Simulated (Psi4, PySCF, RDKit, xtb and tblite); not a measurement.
Conformational energy of SMILES [Si](/C=C\OC)(C)(C)C. Scanned: dihedral C1–O2–C3–C4; all other coordinates were relaxed at GFN2-xTB. Points at φ and −φ are mirror images. Heavy atoms are numbered in the order of the SMILES CO/C=C\[Si](C)(C)C, hydrogens after them in the order of the atoms that carry them; the mirror image has the same energies with the sign of each dihedral reversed.

Computed with: GFN2-xTB (xtb and tblite); MMFF94 // GFN2-xTB (RDKit); RKS-M06-2X/6-31G* = restricted M06-2X/6-31G*, spherical d, density fitting // GFN2-xTB run with PySCF; PBE-D3(BJ)/def2-SVP // GFN2-xTB (Psi4).

Energies relative to the lowest point of each profile, in kcal/mol; the last columns give the difference from PBE-D3(BJ):

```
φ / °  GFN2-xTB  MMFF94  RKS-M06-2X/6-31G*  PBE-D3(BJ)/def2-SVP  GFN2-xTB − PBE-D3(BJ)/def2-SVP  MMFF94 − PBE-D3(BJ)/def2-SVP  RKS-M06-2X/6-31G* − PBE-D3(BJ)/def2-SVP
-----  --------  ------  -----------------  -------------------  ------------------------------  ----------------------------  ---------------------------------------
-150        0.5     0.5                0.2                  0.4                             0.0                           0.1                                     -0.2
-120        2.4     1.8                1.4                  2.5                            -0.1                          -0.7                                     -1.0
-90         5.1     5.1                4.4                  5.9                            -0.7                          -0.8                                     -1.4
-60         5.3     8.9                5.4                  6.5                            -1.2                           2.4                                     -1.1
-30         2.7     7.7                3.4                  3.7                            -1.0                           4.0                                     -0.3
0           1.5     8.2                2.7                  2.8                            -1.3                           5.5                                      0.0
30          2.7     7.7                3.4                  3.7                            -1.0                           4.0                                     -0.3
60          5.3     8.9                5.4                  6.5                            -1.2                           2.4                                     -1.1
90          5.1     5.1                4.4                  5.9                            -0.7                          -0.8                                     -1.4
120         2.4     1.8                1.4                  2.5                            -0.1                          -0.7                                     -1.0
150         0.5     0.5                0.2                  0.4                             0.0                           0.1                                     -0.2
180         0.0     0.0                0.0                  0.0                             0.0                           0.0                                      0.0
```

GFN2-xTB is furthest from PBE-D3(BJ)/def2-SVP at 0 (-1.3 kcal/mol, below); its mean absolute difference over the points is 0.6 kcal/mol.

MMFF94 is furthest from PBE-D3(BJ)/def2-SVP at 0 (5.5 kcal/mol, above); its mean absolute difference over the points is 1.8 kcal/mol.

RKS-M06-2X/6-31G* is furthest from PBE-D3(BJ)/def2-SVP at -90 (-1.4 kcal/mol, below); its mean absolute difference over the points is 0.7 kcal/mol.

MMFF94 has few fitted parameters for silicon.
